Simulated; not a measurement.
CH2S, SMILES `C=S` (charge 0, multiplicity 1).

Cartesian coordinates (Å):
```xyz
4

C     -0.1108    -0.0023     0.0029
S      1.4937     0.0308    -0.0357
H     -0.7104     0.9063     0.0203
H     -0.6726    -0.9348     0.0125
```
Charge 0, spin multiplicity 1.

Frozen-core energies in cc-pVDZ from the program at a geometry from B3LYP-D3(BJ)/def2-TZVP; the HF reference has <S^2> = 0.00 and the T1 diagnostic is 0.017.

| level | energy (Ha) |
|---|---|
| HF | -436.52918 |
| MP2 | -436.79520 |
| CCSD | -436.82136 |

**Question.** Estimate the energies of CCSD(T), CCSDT, CCSDT(Q) and CCSDTQ, and give each level's difference from CCSDTQ.

**Answer.** 
```tsv
level	energy (Ha)	difference from CCSDTQ (mHa)
MP2	-436.79520	38.51
CCSD	-436.82136	12.34
CCSD(T)	-436.83226	1.45
CCSDT	-436.83287	0.84
CCSDT(Q)	-436.83377	-0.06
CCSDTQ	-436.83371	0.00
```
